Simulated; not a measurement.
Born–Oppenheimer molecular dynamics of H11N3OSi (16 atoms, charge 0, multiplicity 1). It starts from a rough guess of a transition structure, not a stationary point.

Computed with UKS PBE0/STO-3G.

* ensemble: NVE (velocity Verlet)
* time step: 0.5 fs
* steps asked: 150
* starting velocities drawn for: 600 K
* seed: 482219

Frames 2.5 fs apart, positions in Å, forces in eV/Å.

Velocities at 20 fs (Å/ps):

```
Si -2.35 -3.65 -7.86
O -2.66 -8.03 4.79
H -19.43 -22.98 -31.03
H 17.48 -23.38 4.33
N -1.20 2.54 3.54
H 21.66 44.76 19.64
N 4.41 6.04 11.73
H 16.62 37.08 -1.62
N -0.97 5.35 1.89
H 22.31 23.80 -39.80
H -12.78 -6.65 1.99
H 21.93 20.44 -30.41
H -11.05 -5.35 10.01
H 18.26 9.46 -15.68
H -17.10 -27.87 22.18
H 18.95 -13.69 -35.16
```

```xyz
16
Properties=species:S:1:pos:R:3:forces:R:3 time_fs=20 energy_less_start_eV=-0.139 T=675
Si 0.487 0.390 1.185 -0.96 3.23 1.22
O 0.487 1.119 -0.606 4.25 1.60 -0.94
H 0.312 -0.219 2.474 -0.17 -0.04 0.78
H 1.826 0.948 1.387 -0.18 -0.08 -0.39
N -0.955 1.366 1.153 0.32 -1.10 1.20
H -0.173 -1.103 -0.816 0.85 -0.29 -0.40
N 0.447 -1.144 0.371 0.32 -0.42 -1.30
H 0.048 0.475 -1.309 -2.01 -1.47 -0.86
N -0.553 -0.706 -1.787 -1.29 2.32 1.89
H 1.461 1.051 -0.996 -1.43 0.54 0.93
H -1.810 1.250 1.724 0.44 0.24 -0.09
H -0.980 2.103 0.461 -0.57 0.58 -0.45
H -0.211 -1.683 0.890 -0.64 -2.26 1.46
H 1.369 -1.571 0.320 0.66 -1.21 0.24
H -1.577 -0.781 -1.755 -0.70 0.20 -0.35
H -0.250 -1.161 -2.600 1.12 -1.84 -2.91
16
Properties=species:S:1:pos:R:3:forces:R:3 time_fs=22.5 energy_less_start_eV=0.233 T=472
Si 0.481 0.384 1.167 -0.52 3.75 2.65
O 0.490 1.103 -0.596 4.51 2.09 -1.98
H 0.258 -0.275 2.425 -0.08 0.35 1.06
H 1.858 0.887 1.385 -0.64 -0.06 -0.39
N -0.958 1.372 1.162 0.69 1.15 -1.21
H -0.099 -1.010 -0.783 0.19 -1.23 -0.60
N 0.459 -1.133 0.398 -0.22 -4.30 -1.05
H 0.021 0.514 -1.347 -1.89 -1.41 -0.56
N -0.557 -0.690 -1.782 -0.43 -0.43 -3.07
H 1.455 1.125 -1.055 -1.98 0.20 1.56
H -1.824 1.243 1.721 0.51 0.37 -0.30
H -0.945 2.142 0.402 -0.86 -1.66 1.88
H -0.233 -1.744 0.939 1.78 0.00 -0.64
H 1.415 -1.576 0.290 -1.16 -0.30 0.48
H -1.617 -0.845 -1.713 1.29 0.25 -0.53
H -0.197 -1.215 -2.707 -1.18 1.22 2.72
16
Properties=species:S:1:pos:R:3:forces:R:3 time_fs=25 energy_less_start_eV=-0.011 T=604
Si 0.473 0.387 1.155 -0.83 3.50 3.24
O 0.508 1.094 -0.593 -2.25 0.34 -0.96
H 0.201 -0.309 2.435 0.18 0.90 0.29
H 1.856 0.823 1.362 -0.28 0.16 -0.09
N -0.957 1.381 1.167 1.36 -0.27 -0.16
H -0.015 -0.985 -0.784 -0.66 -1.32 -0.14
N 0.469 -1.138 0.420 -0.32 -5.30 -2.12
H -0.109 0.474 -1.412 0.28 0.13 1.02
N -0.564 -0.675 -1.789 0.44 -0.88 -2.14
H 1.358 1.212 -1.036 2.58 0.26 -0.72
H -1.813 1.256 1.704 -0.28 0.13 0.33
H -0.960 2.101 0.435 -0.74 0.06 0.10
H -0.165 -1.815 0.960 1.35 0.65 -0.83
H 1.405 -1.601 0.287 -0.54 0.02 0.42
H -1.595 -0.893 -1.700 0.63 0.29 -0.25
H -0.201 -1.211 -2.684 -0.91 1.34 2.01
16
Properties=species:S:1:pos:R:3:forces:R:3 time_fs=27.5 energy_less_start_eV=0.194 T=493
Si 0.463 0.397 1.149 -1.01 2.32 2.77
O 0.520 1.087 -0.594 -1.87 0.19 -1.27
H 0.154 -0.291 2.463 0.38 1.00 -0.39
H 1.839 0.769 1.333 0.38 0.40 0.27
N -0.951 1.390 1.173 0.68 -1.63 1.66
H 0.032 -1.034 -0.794 -1.13 -0.51 0.24
N 0.479 -1.165 0.432 0.19 -2.39 -3.83
H -0.226 0.437 -1.426 1.77 0.62 0.93
N -0.569 -0.662 -1.802 -0.30 1.58 4.03
H 1.377 1.314 -1.042 0.87 -0.17 -0.01
H -1.813 1.277 1.705 -0.10 -0.14 0.51
H -1.020 2.068 0.467 -0.51 1.89 -2.00
H -0.030 -1.861 0.944 -1.43 -1.20 1.09
H 1.371 -1.629 0.307 1.67 -0.18 -0.07
H -1.543 -0.927 -1.701 -1.41 -0.04 0.20
H -0.245 -1.145 -2.572 1.79 -1.74 -4.13
16
Properties=species:S:1:pos:R:3:forces:R:3 time_fs=30 energy_less_start_eV=-0.146 T=678
Si 0.451 0.411 1.149 -0.16 0.99 1.91
O 0.525 1.081 -0.600 1.13 1.28 -2.02
H 0.129 -0.217 2.471 0.38 0.56 -0.33
H 1.842 0.737 1.320 0.38 0.47 0.32
N -0.942 1.393 1.183 -1.41 2.05 -1.29
H 0.015 -1.115 -0.792 -0.85 0.25 0.03
N 0.489 -1.204 0.429 0.44 -3.31 -2.41
H -0.244 0.434 -1.386 2.04 0.63 0.34
N -0.575 -0.646 -1.803 0.19 -1.73 1.03
H 1.447 1.402 -1.049 -2.41 -1.34 1.38
H -1.816 1.290 1.733 0.63 -0.24 0.22
H -1.105 2.117 0.414 0.29 -1.26 1.15
H 0.040 -1.959 0.976 -0.93 0.12 0.39
H 1.419 -1.661 0.324 0.63 0.70 -0.15
H -1.558 -0.959 -1.695 -0.43 0.26 -0.17
H -0.212 -1.146 -2.642 0.07 0.60 -0.40
16
Properties=species:S:1:pos:R:3:forces:R:3 time_fs=32.5 energy_less_start_eV=-0.318 T=775
Si 0.439 0.428 1.154 0.98 -0.08 0.66
O 0.533 1.079 -0.613 -0.58 0.63 0.30
H 0.127 -0.110 2.464 0.25 -0.21 0.42
H 1.863 0.733 1.323 -0.29 0.41 0.05
N -0.939 1.404 1.189 -2.03 2.47 -1.57
H -0.051 -1.183 -0.791 -0.17 0.65 -0.67
N 0.501 -1.257 0.416 0.42 -3.65 0.02
H -0.146 0.466 -1.326 1.02 -0.03 -0.39
N -0.580 -0.636 -1.798 0.41 -3.44 -1.41
H 1.399 1.419 -0.987 0.01 -0.48 -0.11
H -1.786 1.290 1.776 0.59 -0.23 0.23
H -1.176 2.107 0.412 0.57 -1.38 1.27
H 0.056 -2.050 1.030 0.48 1.85 -1.01
H 1.502 -1.655 0.334 -1.14 0.95 -0.06
H -1.597 -0.975 -1.699 1.00 0.78 -0.69
H -0.168 -1.125 -2.750 -1.53 1.77 2.95
16
Properties=species:S:1:pos:R:3:forces:R:3 time_fs=35 energy_less_start_eV=-0.522 T=886
Si 0.429 0.445 1.160 1.37 -1.26 -0.16
O 0.539 1.080 -0.624 -1.89 0.64 3.05
H 0.139 -0.015 2.480 0.15 -0.70 0.81
H 1.869 0.754 1.330 -0.66 0.37 -0.21
N -0.944 1.425 1.189 -0.30 -0.63 1.44
H -0.127 -1.213 -0.828 0.51 0.66 -0.93
N 0.515 -1.324 0.402 -0.30 0.66 -0.04
H 0.007 0.491 -1.294 -1.23 -1.52 -1.70
N -0.583 -0.639 -1.798 0.20 -1.29 1.01
H 1.366 1.414 -0.933 3.17 0.88 -1.41
H -1.723 1.276 1.835 0.03 -0.11 0.45
H -1.220 2.033 0.466 -0.63 1.57 -2.08
H 0.093 -2.047 1.036 0.14 0.24 0.04
H 1.530 -1.598 0.339 -0.38 -0.02 -0.06
H -1.588 -0.948 -1.741 0.10 0.64 -0.61
H -0.202 -1.012 -2.707 -0.31 -0.12 0.41
16
Properties=species:S:1:pos:R:3:forces:R:3 time_fs=37.5 energy_less_start_eV=-0.309 T=770
Si 0.422 0.459 1.165 1.20 -2.31 -0.11
O 0.540 1.084 -0.626 2.66 2.11 -0.03
H 0.161 0.042 2.538 0.14 -0.59 0.04
H 1.839 0.797 1.325 -0.25 0.35 -0.18
N -0.951 1.444 1.194 -0.55 0.21 0.32
H -0.173 -1.209 -0.913 1.05 -0.36 0.42
N 0.527 -1.388 0.388 -1.12 4.42 -1.32
H 0.099 0.438 -1.348 -1.36 -0.60 -0.35
N -0.586 -0.648 -1.793 -0.62 0.95 3.20
H 1.468 1.440 -0.944 -1.67 -1.00 0.59
H -1.656 1.257 1.916 -0.20 0.27 -0.02
H -1.293 2.025 0.427 -0.24 0.19 -0.31
H 0.136 -2.034 1.049 -0.43 -1.59 1.57
H 1.539 -1.542 0.342 0.93 -0.77 0.08
H -1.577 -0.883 -1.818 -1.37 0.47 -0.04
H -0.246 -0.907 -2.662 1.81 -1.75 -3.85
16
Properties=species:S:1:pos:R:3:forces:R:3 time_fs=40 energy_less_start_eV=-0.044 T=624
Si 0.417 0.469 1.171 0.75 -2.35 -0.26
O 0.549 1.094 -0.627 1.72 0.37 -1.76
H 0.191 0.063 2.598 0.08 -0.36 -0.86
H 1.796 0.861 1.310 0.43 0.32 0.04
N -0.960 1.464 1.200 -1.46 1.13 -1.02
H -0.159 -1.229 -0.970 0.83 -1.49 1.84
N 0.535 -1.435 0.369 -0.98 2.82 0.84
H 0.111 0.355 -1.421 -0.76 1.46 1.73
N -0.591 -0.653 -1.778 0.17 -0.22 -4.78
H 1.500 1.417 -0.929 -1.64 -0.89 0.75
H -1.601 1.254 1.995 -0.25 0.65 -0.76
H -1.378 2.030 0.369 0.79 -1.45 2.14
H 0.165 -2.092 1.132 0.84 0.42 -0.74
H 1.588 -1.527 0.349 -0.38 -0.72 0.25
H -1.629 -0.788 -1.897 0.35 0.53 0.56
H -0.211 -0.888 -2.776 -0.50 -0.23 2.02
16
Properties=species:S:1:pos:R:3:forces:R:3 time_fs=42.5 energy_less_start_eV=-0.003 T=602
Si 0.414 0.473 1.175 0.43 -1.25 -1.00
O 0.563 1.106 -0.633 -3.10 -1.36 0.22
H 0.226 0.062 2.610 -0.03 -0.39 -0.99
H 1.775 0.942 1.298 0.41 0.09 0.16
N -0.975 1.488 1.203 0.38 -0.87 1.23
H -0.103 -1.322 -0.933 -0.56 0.06 0.62
N 0.539 -1.470 0.353 0.26 1.94 2.13
H 0.076 0.346 -1.403 -0.54 1.07 1.29
N -0.595 -0.660 -1.781 0.90 -1.12 -3.92
H 1.459 1.349 -0.879 2.77 0.40 -0.67
H -1.562 1.288 2.033 -0.57 0.60 -0.60
H -1.426 1.965 0.416 -0.20 0.01 -0.03
H 0.235 -2.134 1.179 0.53 1.04 -1.74
H 1.618 -1.554 0.369 -1.22 -0.37 -0.18
H -1.664 -0.665 -1.944 1.54 0.06 0.81
H -0.194 -0.889 -2.801 -1.02 0.11 2.65
16
Properties=species:S:1:pos:R:3:forces:R:3 time_fs=45 energy_less_start_eV=-0.037 T=618
Si 0.412 0.475 1.178 0.71 -0.03 -1.94
O 0.568 1.114 -0.640 -0.45 0.17 1.29
H 0.260 0.036 2.567 -0.18 -0.60 -0.26
H 1.775 1.028 1.294 -0.21 -0.33 0.20
N -0.988 1.508 1.212 2.16 -1.84 2.28
H -0.075 -1.414 -0.855 -0.99 1.36 -0.24
N 0.544 -1.495 0.346 0.35 3.25 0.71
H 0.010 0.393 -1.316 -0.11 -0.93 -0.76
N -0.596 -0.671 -1.798 0.73 0.16 3.35
H 1.536 1.290 -0.857 -0.16 -0.53 -0.35
H -1.558 1.356 2.040 -0.91 0.18 0.36
H -1.488 1.900 0.457 -1.09 0.97 -2.01
H 0.331 -2.125 1.138 -1.10 -0.70 0.34
H 1.587 -1.603 0.376 0.29 0.00 -0.86
H -1.621 -0.538 -1.946 0.02 -0.40 0.39
H -0.227 -0.890 -2.697 0.91 -0.72 -2.50
16
Properties=species:S:1:pos:R:3:forces:R:3 time_fs=47.5 energy_less_start_eV=0.206 T=486
Si 0.412 0.476 1.177 1.01 0.56 -2.59
O 0.572 1.123 -0.641 1.70 0.47 1.36
H 0.282 -0.025 2.509 -0.30 -0.70 0.57
H 1.765 1.095 1.303 -0.50 -0.58 0.27
N -0.994 1.522 1.228 -0.86 0.06 -0.64
H -0.101 -1.432 -0.789 -0.49 1.28 -0.51
N 0.550 -1.507 0.342 -0.34 3.47 0.28
H -0.060 0.391 -1.268 0.82 -1.50 -1.67
N -0.593 -0.682 -1.804 1.61 0.22 3.69
H 1.613 1.205 -0.857 -2.78 -0.81 0.04
H -1.602 1.436 2.060 -0.16 -0.12 -0.04
H -1.593 1.876 0.411 1.47 -0.69 1.19
H 0.367 -2.152 1.111 -1.52 -1.04 0.94
H 1.571 -1.653 0.334 1.13 0.16 -1.13
H -1.576 -0.432 -1.926 -1.24 -0.51 -0.19
H -0.217 -0.927 -2.711 0.43 -0.26 -1.57
```

Of the whole run (75 fs, mean temperature of the second half 615 K): The conserved energy stayed within 0.44 meV per atom of its start (net change -0.2 meV per atom), so the integration is sound. A run of 0.075 ps of so small a system gives no equilibrium averages. The orbitals were unrestricted but ended closed-shell. Limits of this set-up: minimal basis.

Time of the run: 11 min on 1 thread of Arm Neoverse V2 (shared host), peak memory 0.15 GiB.
